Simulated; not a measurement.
Values are calculated unless marked as measured or tabulated.
Species: Hs II. Configuration: [Rn] 5f14 6d5 7s2. Code: a radial shooting solver on a logarithmic mesh with Libxc functionals. Model: scalar-relativistic Kohn-Sham, PBE, spin-polarised, spherical densities, point nucleus; open shells are filled with parallel spins first (spin-orbit coupling, left out, can overturn this in heavy ions).

Unscreened Slater integrals over Kohn-Sham orbitals (eV). They are taken over the spin-up orbitals. Empty in this configuration: 7p.

F0(6d,6d): 12.706
F2(6d,6d): 6.7221
F4(6d,6d): 4.4730
F0(6d,7s): 10.677
G2(6d,7s): 3.9894
F0(6d,5f): 15.999
F2(6d,5f): 4.6293
F4(6d,5f): 2.2876
G1(6d,5f): 1.7310
G3(6d,5f): 1.4857
G5(6d,5f): 1.1773
F0(6d,6p): 14.810
F2(6d,6p): 7.0903
G1(6d,6p): 7.8120
G3(6d,6p): 4.9048
F0(6d,7p): 8.0259
F2(6d,7p): 2.9183
G1(6d,7p): 1.6171
G3(6d,7p): 1.2310
F0(7s,7s): 9.6038
F0(7s,5f): 12.228
G3(7s,5f): 0.56378
F0(7s,6p): 11.636
G1(7s,6p): 1.3855
F0(7s,7p): 7.6266
G1(7s,7p): 3.8295
F0(5f,5f): 30.615
F2(5f,5f): 15.495
F4(5f,5f): 10.273
F6(5f,5f): 7.6100
F0(5f,6p): 22.093
F2(5f,6p): 9.0306
G2(5f,6p): 4.7061
G4(5f,6p): 3.6680
F0(5f,7p): 8.6582
F2(5f,7p): 1.1633
G2(5f,7p): 0.27419
G4(5f,7p): 0.24654
F0(6p,6p): 18.901
F2(6p,6p): 10.361
F0(6p,7p): 8.3965
F2(6p,7p): 1.9359
G0(6p,7p): 0.31306
G2(6p,7p): 0.43642
F0(7p,7p): 6.6376
F2(7p,7p): 3.6140

Derived for the open shells (J is the average intra-shell exchange parameter used in DFT+U). 6d: Racah B = F2/49 - 5 F4/441 = 0.08647 eV, C = 35 F4/441 = 0.3550 eV, C/B = 4.11, F4/F2 = 0.665, J = (F2 + F4)/14 = 0.7997 eV.

The calculation behind this took 0.41 s on one thread of Arm Neoverse V2. The host was shared, so the time is rough.
